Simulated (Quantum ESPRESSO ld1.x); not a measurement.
The numbers below are computed, except where a source is named.
Species: Np31+. Configuration: [Kr] 4d10 4f14 5s2 (the NIST ground configuration).

Code: ld1.x of Quantum ESPRESSO 7.5. Model: Dirac Kohn-Sham, LDA (Slater exchange, Perdew-Zunger correlation), spin-unpolarised, spherical densities, point nucleus.

Energy parts (hartree):
| part | energy |
|---|---|
| total | -28431.80 |
| kinetic | 35178.23 |
| electron-nucleus | -71591.62 |
| Hartree | 8419.95 |
| exchange-correlation | -438.36 |

Orbitals (lengths in bohr, moments of r in powers of bohr; <r^-3> diverges for s and p1/2; r(90%) holds 90 % of the orbital's charge):
orbital  occ.  eigenvalue (hartree)  <r^-3>  r(90%)  small-component weight
1s1/2       2              -4401.81       -  0.0249                1.31e-01
2s1/2       2              -852.636       -  0.0880                3.09e-02
2p1/2       2              -823.775       -  0.0762                3.10e-02
2p3/2       4              -675.243   36770  0.0899                2.61e-02
3s1/2       2              -240.078       -   0.214                1.07e-02
3p1/2       2              -226.988       -   0.205                1.06e-02
3p3/2       4              -192.550    9192   0.231                9.16e-03
3d3/2       4              -171.962    1641   0.207                9.06e-03
3d5/2       6              -164.997    1255   0.214                8.70e-03
4s1/2       2              -84.6725       -   0.446                3.95e-03
4p1/2       2              -78.7436       -   0.448                3.85e-03
4p3/2       4              -69.4983    2507   0.497                3.31e-03
4d3/2       4              -60.0853   424.7   0.500                3.11e-03
4d5/2       6              -58.3601   316.9   0.514                2.98e-03
4f5/2       6              -45.9925   80.62   0.508                2.67e-03
4f7/2       8              -45.5226   75.52   0.514                2.61e-03
5s1/2       2              -40.4875       -   0.835                1.58e-03

The highest occupied level is 5s1/2 at -1101.7 eV. The density falls to 0.001 e/bohr^3 at r = 1.28 bohr.

Run time: the run behind this took 1.1 s of wall time on one thread (processor not recorded).
